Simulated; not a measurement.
Start from `CO[B](F)[GaH2]` and change one atom or group to get `COB(F)F`.

PBE0-D4/def2-TZVP geometries, multiplicity 1. Each molecule was computed in one conformer, which needn't be the lowest.

Scalar relativity is left out up to krypton.

| property | `CO[B](F)[GaH2]` |
| --- | --- |
| LUMO energy (PBE0/def2-TZVPP) / eV | -1.65 |
| zero-point energy (PBE0-D4/def2-TZVP) / kJ/mol | 164.7 |
| HOMO energy (PBE/def2-TZVPP) / eV | -6.42 |
| HOMO energy (PBE0/def2-TZVPP) / eV | -7.64 |
| size of the dipole moment (B3LYP/def2-TZVPP) / D | 2.01 |
| size of the dipole moment (PBE/def2-TZVPP) / D | 2.02 |

Give the same properties after the change, and the shifts. (An estimate is asked.)

Computed: 
```csv
property,`COB(F)F`,shift
LUMO energy (PBE0/def2-TZVPP) / eV,0.76,2.41
zero-point energy (PBE0-D4/def2-TZVP) / kJ/mol,138.9,-25.8
HOMO energy (PBE/def2-TZVPP) / eV,-7.80,-1.38
HOMO energy (PBE0/def2-TZVPP) / eV,-9.43,-1.79
size of the dipole moment (B3LYP/def2-TZVPP) / D,2.37,0.36
size of the dipole moment (PBE/def2-TZVPP) / D,2.27,0.25
```

With PBE0 the HOMO falls by 1.79 eV and the LUMO rises by 2.41 eV, so the gap widens by about 4.20 eV. PBE moves the HOMO by -1.38 eV and ωB97M-V by -2.05 eV. The zero-point energy changes by -25.8 kJ/mol with -6 modes. Dipoles are sizes alone; their direction can turn.

Positive LUMOs are unbound, so they and the gaps depend on the basis.

B3LYP here is the variant with VWN-RPA as its local correlation; programs differ in this.

Wall times of runs on species here (8 to 10 atoms): PBE0-D4/def2-TZVPP single point (2 runs), 2.8 to 3.3 s each; B97M-V/def2-TZVPP single point (2 runs), 10 to 11 s each; wB97M-V/def2-TZVPP single point (2 runs), 11 to 13 s each; PBE0-D4/def2-TZVP relaxation (2 runs), 45 s to 3.1 min each; PBE0-D4/def2-TZVP vibrational analysis (2 runs), 1.9 to 2.7 min each. They ran on 2 to 4 threads of Arm Neoverse V1 (where recorded). Some hosts were shared, and the program was a development build.
